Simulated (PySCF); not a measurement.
# Peak assignment

Geometry (Å), atoms numbered from 1 in this order:
```xyz
19

C    -3.3038   -0.6869    0.4481
O    -1.9968   -0.2075    0.3768
Si   -1.3875    0.8838   -0.6630
C     0.3972    1.0857   -0.1106
C     1.3755    0.1786   -0.1316
C     1.1568   -1.2274   -0.5995
Si    3.1302    0.5938    0.4397
Cl    4.4164    0.1644   -1.0642
H    -4.0116    0.1297    0.6110
H    -3.5798   -1.2038   -0.4746
H    -3.3627   -1.3856    1.2838
H    -1.5213    0.4173   -2.0513
H    -2.0994    2.1641   -0.5525
H     0.6515    2.0818    0.2302
H     0.1248   -1.3879   -0.8988
H     1.4032   -1.9288    0.1974
H     1.8110   -1.4466   -1.4436
H     3.5236   -0.2315    1.5830
H     3.2628    2.0161    0.7426
```

Theoretical values (PySCF 2.14): GFN2-xTB geometry, shieldings: GIAO PBE0/pcSseg-1. Equivalent nuclei averaged, one conformer, in vacuum, no relativistic terms.

Referencing at the same level of theory: ¹³C (σ = 186.93 ppm) and ¹H (σ = 31.72 ppm) vs TMS.

**Question.** Assign these signals to the numbered atoms. ¹³C{¹H} NMR (computed): δ 168.2, 144.3, 53.7, 25.5.

**Answer.** 
```tsv
δ (ppm)	atoms	environment	reason
168.2	C5	fully substituted alkene carbon	–
144.3	C4	alkene CH	as expected for a trigonal carbon in a double bond
53.7	C1	methyl carbon bonded to O	deshielded by the electronegative neighbour
25.5	C6	allylic methyl carbon	a saturated carbon with 1 carbon neighbour and no heteroatom attached
```

**Question.** Assign these signals to the numbered atoms. ¹H NMR (400 MHz, computed): δ 6.45 (t, 1H), 5.20 (s, 2H), 5.07 (d, 2H), 3.82 (s, 3H), 2.27 (s, 3H).

**Answer.** 
| δ (ppm) | atoms | environment | reason |
| --- | --- | --- | --- |
| 6.45 | H14 | hydrogen on an alkene CH | olefinic region |
| 5.20 | H18/H19 | hydrogen on a silicon bonded to C, Cl | – |
| 5.07 | H12/H13 | hydrogen on a silicon bonded to C, O | – |
| 3.82 | H9/H10/H11 | hydrogen on a methyl carbon bonded to O | its carbon carries O, an electronegative neighbour |
| 2.27 | H15/H16/H17 | hydrogen on an allylic methyl carbon | allylic position |

Shifts are as computed. Against solution values, carbons near 30 ppm lie about +3 ppm off and those near 130 ppm about +5 ppm. Of 1211 compounds with measured shifts, 218 miss one by over three times the rms of a fit or turn the order of signals round; such compounds aren't used in these exercises. Multiplicities follow the n + 1 count of equivalent neighbours, as no J values were calculated; m marks all less simple cases, F and P coupling included.

Time and hardware: the PBE0/pcSseg-1 NMR shielding run behind this (19 atoms in its input) took 56 s of wall time on one thread of Arm Neoverse V1, with a peak memory of 0.95 GiB. The host was shared with other jobs.
